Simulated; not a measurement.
All-electron atom: the einsteinium ion Es+ in [Rn] 5f10 6d1 7p1 (not the ground configuration). All-electron calculation, scalar-relativistic Kohn-Sham, SCAN, spin-polarised, spherical densities, finite nucleus; open shells are filled with parallel spins first (spin-orbit coupling, left out, can overturn this in heavy ions); meta-GGA in the generalised Kohn-Sham scheme; Fermi nuclear charge, rms radius 5.85 fm (estimated from 0.836 A^(1/3) + 0.57 fm). Program: a radial shooting solver on a logarithmic mesh with Libxc functionals.

Unscreened Slater integrals over Kohn-Sham orbitals (hartree). They are taken over the spin-up orbitals.

| integral | value |
|---|---|
| F0(7p,7p) | 0.19684 |
| F2(7p,7p) | 0.10941 |
| F0(7p,6d) | 0.23261 |
| F2(7p,6d) | 0.089811 |
| G1(7p,6d) | 0.060190 |
| G3(7p,6d) | 0.043689 |
| F0(7p,5f) | 0.25323 |
| F2(7p,5f) | 0.037404 |
| G2(7p,5f) | 0.0096017 |
| G4(7p,5f) | 0.0085037 |
| F0(7p,6p) | 0.24695 |
| F2(7p,6p) | 0.055410 |
| G0(7p,6p) | 0.0094670 |
| G2(7p,6p) | 0.013029 |
| F0(6d,6d) | 0.34499 |
| F2(6d,6d) | 0.17851 |
| F4(6d,6d) | 0.11704 |
| F0(6d,5f) | 0.43708 |
| F2(6d,5f) | 0.12993 |
| F4(6d,5f) | 0.066371 |
| G1(6d,5f) | 0.068519 |
| G3(6d,5f) | 0.051623 |
| G5(6d,5f) | 0.038943 |
| F0(6d,6p) | 0.41372 |
| F2(6d,6p) | 0.18822 |
| G1(6d,6p) | 0.20133 |
| G3(6d,6p) | 0.12547 |
| F0(5f,5f) | 0.83137 |
| F2(5f,5f) | 0.41069 |
| F4(5f,5f) | 0.26772 |
| F6(5f,5f) | 0.19646 |
| F0(5f,6p) | 0.64189 |
| F2(5f,6p) | 0.27726 |
| G2(5f,6p) | 0.17710 |
| G4(5f,6p) | 0.13088 |
| F0(6p,6p) | 0.56278 |
| F2(6p,6p) | 0.30821 |

Derived for the open shells (J is the average intra-shell exchange parameter used in DFT+U). 5f: F4/F2 = 0.652, F6/F2 = 0.478, J = (286 F2 + 195 F4 + 250 F6)/6435 = 0.03400 hartree. 6d: Racah B = F2/49 - 5 F4/441 = 0.002316 hartree, C = 35 F4/441 = 0.009289 hartree, C/B = 4.01, F4/F2 = 0.656, J = (F2 + F4)/14 = 0.02111 hartree. 7p: J = F2/5 = 0.02188 hartree.

Timing: the run behind this took 0.46 s on one thread (processor not recorded).
